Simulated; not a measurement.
Species: the scandium ion Sc+. Configuration: [Ar] 4s1 4p1 (not the ground configuration).

Calculated with a radial shooting solver on a logarithmic mesh with Libxc functionals: scalar-relativistic Kohn-Sham, PBE, spin-polarised, spherical densities, point nucleus; open shells are filled with parallel spins first.

Energy parts (hartree):
| part | energy |
|---|---|
| total | -763.63443 |
| kinetic | 769.48003 |
| electron-nucleus | -1804.48071 |
| Hartree | 309.85908 |
| exchange-correlation | -38.49282 |

Orbitals (lengths in bohr, moments of r in powers of bohr; <r^-3> diverges for s and p1/2; r(90%) holds 90 % of the orbital's charge):
| orbital | occ. | eigenvalue (hartree) | <r^-3> | r(90%) | <1/r> |
|---|---|---|---|---|---|
| 1s up | 1 | -162.1053 | - | 0.130 | 20.77 |
| 1s down | 1 | -162.1026 | - | 0.130 | 20.77 |
| 2s up | 1 | -17.97265 | - | 0.534 | 4.296 |
| 2s down | 1 | -17.97012 | - | 0.534 | 4.296 |
| 2p up | 3 | -14.80682 | 223.3 | 0.507 | 4.198 |
| 2p down | 3 | -14.80391 | 223.3 | 0.507 | 4.198 |
| 3s up | 1 | -2.52308 | - | 1.58 | 1.322 |
| 3s down | 1 | -2.51473 | - | 1.58 | 1.322 |
| 3p up | 3 | -1.72520 | 25.85 | 1.75 | 1.198 |
| 3p down | 3 | -1.71587 | 25.92 | 1.74 | 1.200 |
| 3d up | 0 | -0.56252 | 1.807 | 2.55 | 0.8800 |
| 3d down | 0 | -0.54511 | 1.882 | 2.42 | 0.9001 |
| 4s up | 1 | -0.45879 | - | 4.52 | 0.4177 |
| 4p up | 1 | -0.31294 | 2.515 | 5.37 | 0.3530 |
| 5s up | 0 | -0.13635 | - | 10.0 | 0.1852 |

The highest occupied level is 4p up at -8.515 eV. The configuration is held as typed, so some empty levels lie below it. Spin moment in Bohr magnetons: 2.

Run on one thread of a shared host, so times are rough (Intel(R) Xeon(R) Platinum 8375C CPU @ 2.90GHz): 0.16 s of CPU time, 0.16 s wall, 13 iterations on 2602 mesh points.
